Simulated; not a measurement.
Species: Rf2+. Configuration: [Rn] 5f14 7s1 7p1 (not the ground configuration).

Calculated with a radial shooting solver on a logarithmic mesh with Libxc functionals: Dirac Kohn-Sham, LDA (Slater exchange, Perdew-Wang correlation), spin-unpolarised, spherical densities, point nucleus; open shells fill j = l - 1/2 first.

Energy parts (eV):
| part | energy |
|---|---|
| total | -1054689.64 |
| kinetic | 1414754.57 |
| electron-nucleus | -2836612.00 |
| Hartree | 383146.56 |
| exchange-correlation | -15978.76 |

Orbitals (lengths in bohr, moments of r in powers of bohr; r(90%) holds 90 % of the orbital's charge):
[
 {"orbital": "1s1/2", "occ.": "2", "eigenvalue (eV)": "-157691.0", "<r>": "0.01120", "r(90%)": "0.0211", "<1/r>": "158.2", "<r^4>": "9.774e-08"},
 {"orbital": "2s1/2", "occ.": "2", "eigenvalue (eV)": "-30953.30", "<r>": "0.04611", "r(90%)": "0.0739", "<1/r>": "41.20", "<r^4>": "0.00001237"},
 {"orbital": "2p1/2", "occ.": "2", "eigenvalue (eV)": "-29939.41", "<r>": "0.03661", "r(90%)": "0.0632", "<1/r>": "40.96", "<r^4>": "6.787e-06"},
 {"orbital": "2p3/2", "occ.": "4", "eigenvalue (eV)": "-22736.58", "<r>": "0.04864", "r(90%)": "0.0792", "<1/r>": "26.30", "<r^4>": "0.00001647"},
 {"orbital": "3s1/2", "occ.": "2", "eigenvalue (eV)": "-8119.483", "<r>": "0.1212", "r(90%)": "0.180", "<1/r>": "14.66", "<r^4>": "0.0004418"},
 {"orbital": "3p1/2", "occ.": "2", "eigenvalue (eV)": "-7663.650", "<r>": "0.1130", "r(90%)": "0.172", "<1/r>": "14.51", "<r^4>": "0.0003663"},
 {"orbital": "3p3/2", "occ.": "4", "eigenvalue (eV)": "-5951.268", "<r>": "0.1345", "r(90%)": "0.202", "<1/r>": "10.60", "<r^4>": "0.0006955"},
 {"orbital": "3d3/2", "occ.": "4", "eigenvalue (eV)": "-5275.199", "<r>": "0.1151", "r(90%)": "0.179", "<1/r>": "10.51", "<r^4>": "0.0004258"},
 {"orbital": "3d5/2", "occ.": "6", "eigenvalue (eV)": "-4957.915", "<r>": "0.1211", "r(90%)": "0.187", "<1/r>": "9.846", "<r^4>": "0.0005054"},
 {"orbital": "4s1/2", "occ.": "2", "eigenvalue (eV)": "-2225.724", "<r>": "0.2608", "r(90%)": "0.374", "<1/r>": "6.265", "<r^4>": "0.008492"},
 {"orbital": "4p1/2", "occ.": "2", "eigenvalue (eV)": "-2014.413", "<r>": "0.2575", "r(90%)": "0.374", "<1/r>": "6.136", "<r^4>": "0.008397"},
 {"orbital": "4p3/2", "occ.": "4", "eigenvalue (eV)": "-1541.168", "<r>": "0.2980", "r(90%)": "0.430", "<1/r>": "4.798", "<r^4>": "0.01474"},
 {"orbital": "4d3/2", "occ.": "4", "eigenvalue (eV)": "-1220.378", "<r>": "0.2905", "r(90%)": "0.429", "<1/r>": "4.630", "<r^4>": "0.01442"},
 {"orbital": "4d5/2", "occ.": "6", "eigenvalue (eV)": "-1138.765", "<r>": "0.3018", "r(90%)": "0.445", "<1/r>": "4.394", "<r^4>": "0.01664"},
 {"orbital": "4f5/2", "occ.": "6", "eigenvalue (eV)": "-715.7280", "<r>": "0.2827", "r(90%)": "0.433", "<1/r>": "4.167", "<r^4>": "0.01472"},
 {"orbital": "4f7/2", "occ.": "8", "eigenvalue (eV)": "-692.5322", "<r>": "0.2880", "r(90%)": "0.440", "<1/r>": "4.079", "<r^4>": "0.01574"},
 {"orbital": "5s1/2", "occ.": "2", "eigenvalue (eV)": "-542.8952", "<r>": "0.5246", "r(90%)": "0.739", "<1/r>": "2.866", "<r^4>": "0.1324"},
 {"orbital": "5p1/2", "occ.": "2", "eigenvalue (eV)": "-453.8878", "<r>": "0.5384", "r(90%)": "0.765", "<1/r>": "2.745", "<r^4>": "0.1507"},
 {"orbital": "5p3/2", "occ.": "4", "eigenvalue (eV)": "-326.2736", "<r>": "0.6224", "r(90%)": "0.884", "<1/r>": "2.225", "<r^4>": "0.2692"},
 {"orbital": "5d3/2", "occ.": "4", "eigenvalue (eV)": "-199.4010", "<r>": "0.6731", "r(90%)": "0.976", "<1/r>": "2.008", "<r^4>": "0.3958"},
 {"orbital": "5d5/2", "occ.": "6", "eigenvalue (eV)": "-180.8472", "<r>": "0.7010", "r(90%)": "1.02", "<1/r>": "1.910", "<r^4>": "0.4668"},
 {"orbital": "6s1/2", "occ.": "2", "eigenvalue (eV)": "-97.2987", "<r>": "1.139", "r(90%)": "1.62", "<1/r>": "1.199", "<r^4>": "3.004"},
 {"orbital": "6p1/2", "occ.": "2", "eigenvalue (eV)": "-69.6559", "<r>": "1.252", "r(90%)": "1.80", "<1/r>": "1.074", "<r^4>": "4.581"},
 {"orbital": "6p3/2", "occ.": "4", "eigenvalue (eV)": "-48.6607", "<r>": "1.513", "r(90%)": "2.18", "<1/r>": "0.8546", "<r^4>": "9.884"},
 {"orbital": "5f5/2", "occ.": "6", "eigenvalue (eV)": "-38.7982", "<r>": "0.9248", "r(90%)": "1.45", "<1/r>": "1.431", "<r^4>": "2.046"},
 {"orbital": "5f7/2", "occ.": "8", "eigenvalue (eV)": "-35.7935", "<r>": "0.9534", "r(90%)": "1.50", "<1/r>": "1.388", "<r^4>": "2.363"},
 {"orbital": "7s1/2", "occ.": "1", "eigenvalue (eV)": "-21.3146", "<r>": "2.796", "r(90%)": "3.98", "<1/r>": "0.4538", "<r^4>": "108.7"},
 {"orbital": "7p1/2", "occ.": "1", "eigenvalue (eV)": "-15.5690", "<r>": "3.278", "r(90%)": "4.69", "<1/r>": "0.3839", "<r^4>": "207.7"},
 {"orbital": "7p3/2", "occ.": "0", "eigenvalue (eV)": "-12.8148", "<r>": "3.817", "r(90%)": "5.42", "<1/r>": "0.3277", "<r^4>": "374.1"}
]

The highest occupied level is 7p1/2 at -15.569 eV. The density falls to 0.001 e/bohr^3 at r = 4.44 bohr.

Run on one thread of a shared host, so times are rough (AMD EPYC 7R43 64-Core Processor): 0.21 s of CPU time, 0.21 s wall, 15 iterations on 2626 mesh points.
